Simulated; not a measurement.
Reaction (ligand exchange at a B–C bond): `N#CB(N)O` + H–F → `NB(O)F` + `C#N`

Computed with an electronic-structure code on PBE0-D4/def2-TZVP structures; ΔE is electronic, products minus reactants. CBS: MP2 limit from def2 TZ/QZ plus the TZ coupled-cluster correction, frozen cores. This one scheme is used for every species. Each species was taken in one conformer, which may not be the lowest.

`N#CB(N)O`:

Cartesian coordinates in Å:
```
N -1.412 1.942 1.012
C -0.744 1.097 0.605
B 0.190 -0.038 0.084
N -0.241 -0.833 -0.973
O 1.408 -0.241 0.659
H -1.131 -0.713 -1.421
H 0.325 -1.577 -1.344
H 1.605 0.362 1.377
```

H–F:

```xyz
2

F     0.142   -0.017    0.437
H    -0.142    0.017   -0.437
```

`NB(O)F`:

Z-matrix (Å, degrees):
```
N
B 1 1.406
H 1 1.004 2 121.1
H 1 1.003 2 124.7 3 180.0
O 2 1.363 1 125.7 3 -180.0
F 2 1.337 1 118.3 3 0.0
H 5 0.957 2 114.6 1 0.0
```

`C#N`:

Z-matrix (Å, degrees):
```
C
N 1 1.146
H 1 1.069 2 180.0
```

```tsv
species	HF/CBS(def2) energy (Eh)
`N#CB(N)O`	-248.29348
H–F	-100.07071
`NB(O)F`	-255.48325
`C#N`	-92.91686
```

Task: Work out ΔE.

Result: ΔE = (-255.48325) + (-92.91686) − (-248.29348) − (-100.07071) = -0.03592 Eh = -22.5 kcal/mol. CCSD(T)/CBS gives -17.1 kcal/mol.

Largest T1 diagnostic among the species: 0.014.

From BLYP to BHLYP (50 % exact exchange), in def2-TZVPP and without D4, ΔE moves by −2.1 kcal/mol. Leaving LDA and LC-ωPBE aside and taking each functional with its dispersion term where it has one, the values, not all of them listed here, spread over 4.7 kcal/mol, from BHLYP-D4 to revPBE-D4.

Wall times of runs on species here (2 to 8 atoms): revPBE-D4/def2-TZVPP single point (4 runs), 0.15 to 1.9 s each; BHLYP-D4/def2-TZVPP single point (4 runs), 0.2 to 2.7 s each; PBE0-D4/def2-TZVP relaxation (4 runs), 0.76 to 26 s each; PBE0-D4/def2-TZVP vibrational analysis (4 runs), 1.2 s to 1.7 min each. They ran on 2 threads of Arm Neoverse V1 (where recorded). Some hosts were shared, so the times are rough. The program was a development build.
